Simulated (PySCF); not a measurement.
Isomers of C5H7FO2, mass 118.043 u with the commonest isotopes. Method: PBE0/pcSseg-1 in PySCF (dipole) on a GFN2-xTB geometry, gas phase. One conformer each, none proved a minimum here; rigid rotors.

**Question.** Order these by dipole moment, largest first.
A. `[CH2:1]=[C:2]([F:3])[C:4](=[O:5])[O:6][CH2:7][CH3:8]` with C1–C2–C4–O5 0°, C2–C4–O6–C7 180°, C4–O6–C7–C8 180° (CH2=CFCOOEt)
B. `[O:1]=[C:2]1[CH2:3][C@H:4]([CH2:5][CH2:6][F:7])[O:8]1` with C3–C4–C5–C6 78°, C4–C5–C6–F7 -65°
C. `[CH2:1]=[CH:2][O:3]/[C:4](=[CH:5]/[F:6])[O:7][CH3:8]` with C1–C2–O3–C4 180°, C2–O3–C4–C5 180°, O3–C4–O7–C8 180°
D. `[CH3:1][C:2](=[C:3]=[O:4])[O:5][C@H:6]([CH3:7])[F:8]` with C1–C2–O5–C6 166°, C2–O5–C6–C7 -175°
E. `[F:1][CH2:2][O:3][C:4]1=[CH:5][CH2:6][CH2:7][O:8]1` with F1–C2–O3–C4 -178°, C2–O3–C4–C5 -176°
F. `[O:1]=[C:2]1[O:3][CH2:4][CH2:5][CH2:6][C@@H:7]1[F:8]` with O1–C2–O3–C4 172°, C2–O3–C4–C5 -49°, O3–C4–C5–C6 63°, C4–C5–C6–C7 -21°

**Answer.** F (4.60 D), B (4.46 D), E (3.06 D), D (2.63 D), C (1.70 D), A (0.89 D).

**Question.** Order these by radius of gyration √(Σ m r²/M), largest first.
A. `[CH2:1]=[CH:2][O:3]/[C:4](=[CH:5]/[F:6])[O:7][CH3:8]` with C1–C2–O3–C4 180°, C2–O3–C4–C5 180°, O3–C4–O7–C8 180°
B. `[CH3:1][C:2](=[C:3]=[O:4])[O:5][C@H:6]([CH3:7])[F:8]` with C1–C2–O5–C6 166°, C2–O5–C6–C7 -175°
C. `[O:1]=[C:2]1[O:3][CH2:4][CH2:5][CH2:6][C@@H:7]1[F:8]` with O1–C2–O3–C4 172°, C2–O3–C4–C5 -49°, O3–C4–C5–C6 63°, C4–C5–C6–C7 -21°
D. `[F:1][CH2:2][O:3][C:4]1=[CH:5][CH2:6][CH2:7][O:8]1` with F1–C2–O3–C4 -178°, C2–O3–C4–C5 -176°

**Answer.** A (2.140 Å), D (2.107 Å), B (2.015 Å), C (1.737 Å).

**Question.** Order these by rotational constant A, largest first.
A. `[O:1]=[C:2]1[O:3][CH2:4][CH2:5][CH2:6][C@@H:7]1[F:8]` with O1–C2–O3–C4 172°, C2–O3–C4–C5 -49°, O3–C4–C5–C6 63°, C4–C5–C6–C7 -21°
B. `[CH3:1][C:2](=[C:3]=[O:4])[O:5][C@H:6]([CH3:7])[F:8]` with C1–C2–O5–C6 166°, C2–O5–C6–C7 -175°
C. `[CH2:1]=[CH:2][O:3]/[C:4](=[CH:5]/[F:6])[O:7][CH3:8]` with C1–C2–O3–C4 180°, C2–O3–C4–C5 180°, O3–C4–O7–C8 180°
D. `[CH2:1]=[C:2]([F:3])[C:4](=[O:5])[O:6][CH2:7][CH3:8]` with C1–C2–C4–O5 0°, C2–C4–O6–C7 180°, C4–O6–C7–C8 180°
E. `[O:1]=[C:2]1[CH2:3][C@H:4]([CH2:5][CH2:6][F:7])[O:8]1` with C3–C4–C5–C6 78°, C4–C5–C6–F7 -65°
F. `[F:1][CH2:2][O:3][C:4]1=[CH:5][CH2:6][CH2:7][O:8]1` with F1–C2–O3–C4 -178°, C2–O3–C4–C5 -176°

**Answer.** F (6645 MHz), E (5346 MHz), C (4292 MHz), D (4195 MHz), B (3095 MHz), A (2732 MHz).

```csv
SMILES,point group,Ia (u·Å²),Ib (u·Å²),Ic (u·Å²),κ,μa (D),μb (D),μc (D)
O=C1OCCC[C@@H]1F,C1,184.97,228.68,298.91,0.00,4.52,0.35,0.82
C=CO/C(=C/F)OC,Cs,117.76,424.21,538.77,-0.85,0.26,1.68,0.00
CC(=C=O)O[C@H](C)F,C1,163.30,330.48,464.30,-0.56,0.68,2.27,1.13
FCOC1=CCCO1,near Cs,76.05,453.05,519.35,-0.95,2.57,1.65,0.16
O=C1C[C@H](CCF)O1,C1,94.53,446.86,505.96,-0.94,4.17,1.05,1.16
C=C(F)C(=O)OCC,Cs,120.47,406.63,520.80,-0.83,0.83,0.31,0.00
```

Timing: 6 timed runs behind this (PBE0/pcSseg-1 NMR shielding; inputs of 15 atoms) took 16 to 49 s of wall time each (median 25 s), on one thread of Arm Neoverse N1 or Arm Neoverse V1 (where recorded). Some hosts were shared with other jobs, which can slow a run.
